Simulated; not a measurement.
Cu(AsH3)(SMe) (CH6AsCuS). Total charge 0; singlet. Geometry PBE0-D4/def2-SVP; atoms count from 1.

```csv
atom,x (Å),y (Å),z (Å)
Cu1,-0.194,0.688,0.302
As2,-2.016,0.145,1.585
H3,-3.236,-0.491,0.959
H4,-2.743,1.238,2.335
H5,-1.883,-0.818,2.744
S6,1.500,1.298,-0.869
C7,2.041,-0.272,-1.632
H8,2.350,-1.018,-0.884
H9,2.915,-0.053,-2.265
H10,1.267,-0.716,-2.275
```

Question: Estimate the Mulliken populations from the PBE0/def2-TZVP orbitals of the program.

Answer: 
```
atom  charge (e)  d electrons
 Cu1       -0.10         9.85
 As2        0.08            –
  H3        0.10            –
  H4        0.11            –
  H5        0.10            –
  S6       -0.34            –
  C7       -0.33            –
  H8        0.12            –
  H9        0.14            –
 H10        0.12            –
```
Mulliken values depend strongly on the basis.

Question: And the Mayer bond orders between heavy atoms (over 0.3)?

Answer: Cu1–As2 0.81 (2.29 Å); Cu1–S6 1.06 (2.15 Å); S6–C7 1.00 (1.83 Å).
